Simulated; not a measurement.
Values are calculated unless marked as measured or tabulated.
Problem. Valence configurations of the rutherfordium ion Rf2+ (all share [Rn]). Level of theory: Dirac Kohn-Sham, PBEsol, spin-unpolarised, spherical densities, point nucleus; open shells are shared between the two j in proportion to 2j + 1 (a radial shooting solver on a logarithmic mesh with Libxc functionals). Order these by energy: 5f12 6d1 7s1 7p2; 5f14 7s2; 5f13 6d1 7s2; 5f13 7s2 7p1; 5f13.5 6d0.5 7s2; 5f14 7s1.5 7p0.5; 5f13 6d1 7s1 7p1; 5f12 7s2 7p2; 5f12 6d3 7s1; 5f14 6d1 7s1.

Solution. From the lowest, in eV above it: 5f14 7s2 0.000; 5f14 6d1 7s1 2.254; 5f14 7s1.5 7p0.5 3.716; 5f13.5 6d0.5 7s2 9.247; 5f13 6d1 7s2 19.487; 5f13 7s2 7p1 26.463; 5f13 6d1 7s1 7p1 27.382; 5f12 6d3 7s1 43.878; 5f12 6d1 7s1 7p2 59.919; 5f12 7s2 7p2 60.546. NIST lists [Rn] 5f14 7s2 as the ground configuration; this level of theory agrees among the configurations tried. The energies are those of spherical spin-averaged densities, not of single terms.

Run times: 10 timed runs behind this took 0.2 to 0.25 s of wall time each (median 0.22 s), on one thread (processor not recorded).
